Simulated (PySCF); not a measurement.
**Er(NCS)3 at several levels of theory**

Computed with PySCF 2.14.0 (density fitting, no spin-orbit coupling) at the geometry relaxed with r2SCAN:

```xyz
10
Er(NCS)3 (singlet in the valence; each metal's 4f electrons, 11 of them, lie in its core potential, out of spins and levels)
Er    0.0000    0.0000    0.0000
N     2.1843    0.0000    0.0000
C     3.3976    0.0000    0.0000
S     4.9820    0.0000    0.0000
N    -1.0922    1.8917    0.0000
C    -1.6988    2.9424    0.0000
S    -2.4910    4.3145    0.0000
N    -1.0922   -1.8917    0.0000
C    -1.6988   -2.9424    0.0000
S    -2.4910   -4.3146    0.0000
```

```csv
level,basis,state,HOMO (eV),gap (eV),charge on Er1 (e),population of f-type functions on Er1 (polarisation alone where 4f lies in the core),dipole about the centre of mass (D),largest force component (eV/Å)
r2SCAN,"Er lcecp-1-SVP with ECP57, N def2-SVP, C def2-SVP, S def2-SVP",singlet,-6.50,3.20,1.34,0.05,0.00,0.32
r2SCAN,"Er lcecp-1-TZVP with ECP57, N def2-TZVP, C def2-TZVP, S def2-TZVP",singlet,-6.54,3.21,1.81,0.05,0.00,0.72
```

In the lcecp rows the 4f levels are missing from HOMO and gap, and the state counts the valence alone.

Charges are Mulliken's, which hang on the basis. The relaxation used the grid (50, 194), these runs (75, 302) or, all-electron (x2c bases, spin-free X2C Hamiltonian), (99, 590).

Task: Order these levels, in the first row's basis, by the HOMO–LUMO gap they give here, smallest first.
A. B3LYP
B. PBE
C. HF
D. revPBE

Result: B (2.50 eV), D (2.57 eV), A (3.72 eV), C (9.20 eV).

Task: And their other results?

Result: 
```json
{"level": "PBE", "state": "singlet", "HOMO (eV)": "-6.16", "gap (eV)": "2.50", "charge on Er1 (e)": "1.16", "population of f-type functions on Er1 (polarisation alone where 4f lies in the core)": "0.05", "dipole about the centre of mass (D)": "0.00", "largest force component (eV/Å)": "0.86"}
{"level": "B3LYP", "state": "singlet", "HOMO (eV)": "-6.98", "gap (eV)": "3.72", "charge on Er1 (e)": "1.27", "population of f-type functions on Er1 (polarisation alone where 4f lies in the core)": "0.05", "dipole about the centre of mass (D)": "0.00", "largest force component (eV/Å)": "0.43"}
{"level": "HF", "state": "singlet", "HOMO (eV)": "-9.79", "gap (eV)": "9.20", "charge on Er1 (e)": "1.79", "population of f-type functions on Er1 (polarisation alone where 4f lies in the core)": "0.05", "dipole about the centre of mass (D)": "0.00", "largest force component (eV/Å)": "3.54"}
{"level": "revPBE", "state": "singlet", "HOMO (eV)": "-6.13", "gap (eV)": "2.57", "charge on Er1 (e)": "1.20", "population of f-type functions on Er1 (polarisation alone where 4f lies in the core)": "0.05", "dipole about the centre of mass (D)": "0.00", "largest force component (eV/Å)": "0.95"}
```

In the first row's basis the gap widens with exact exchange: 2.5 to 3.2 eV for PBE, revPBE, r2SCAN (none); 3.7 eV for B3LYP (a fixed share); 9.2 eV for Hartree–Fock (rising or full at long range).

No frequency check is given that shows the relaxed geometry to be a minimum. An lcecp potential fixes the number of 4f electrons, so in runs with it no electron can move into or out of that shell.

Time and hardware: 6 timed runs behind this (inputs of 10 atoms) needed 6.9 to 63 s of wall time each (median 10 s), on 4 threads of Arm Neoverse V1. The hosts were shared with other jobs.
